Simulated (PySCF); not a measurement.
**Substituent chemical shifts**

Parent skeleton `[BH3-:1][N+:2]#[C:3][CH3:4]`; one hydrogen on atom 4 is replaced by X. Hydrogens on one atom are averaged.

No solvent model, single conformer, non-relativistic Hamiltonian, rapidly exchanging positions averaged. PBE0/pcSseg-1 with gauge-including orbitals; PBE0-D3(BJ)/def2-SVP geometry; PySCF 2.14.

References, each an isolated molecule treated in the same way: BF3·OEt2 for ¹¹B; ¹⁵N vs NH3; ¹³C and ¹H vs TMS.

Parent (X = H): B1 -36.4, N2 238.2, C3 113.1, C4 2.2, H(B1) 2.13, H(C4) 2.18 ppm. Effects are Δδ = δ(X) − δ(H), positive for deshielding.

Known members:
```json
{"X": "CN", "B1": "-0.3", "N2": "+10.5", "C3": "-7.1", "C4": "+6.4", "H(B1)": "+0.13", "H(C4)": "+1.23"}
{"X": "OCHF2", "B1": "-0.5", "N2": "+11.9", "C3": "-1.6", "C4": "+49.6", "H(B1)": "+0.10", "H(C4)": "+2.23"}
```

Four more derivatives gave (Δδ, ppm):
| compound | B1 | N2 | C3 | C4 | H(B1) | H(C4) |
| --- | --- | --- | --- | --- | --- | --- |
| 1 | -0.3 | +7.7 | +2.4 | +54.2 | +0.03 | +2.05 |
| 2 | +0.1 | -3.4 | +2.8 | +0.6 | -0.03 | -0.23 |
| 3 | -0.1 | +13.5 | -3.8 | +41.8 | +0.10 | +1.06 |
| 4 | +0.0 | +7.8 | -0.4 | +23.7 | +0.06 | +1.17 |

Q: Their substituents are B(OMe)2, CONMe2, OiPr, SOCH3. Which is which?

A: 1: X = OiPr ([BH3-][N+]#CCOC(C)C); 2: X = B(OMe)2 ([BH3-][N+]#CCB(OC)OC); 3: X = SOCH3 ([BH3-][N+]#CC[S@](C)=O); 4: X = CONMe2 ([BH3-][N+]#CCC(=O)N(C)C).

Experimental scales use liquid or dissolved standards, which lie at an offset from isolated NH3 (liquid NH3: subtract about 20 ppm). Unscaled 15N shifts of sp2 nitrogen come out 20 to 40 ppm too high even then.

Run times: 7 timed runs behind this (PBE0/pcSseg-1 NMR shielding; inputs of 10 to 20 atoms) took 7.1 to 83 s of wall time each (median 35 s), on one thread of various Arm Neoverse and Intel Xeon processors (where recorded). Some hosts were shared, so the times are rough.
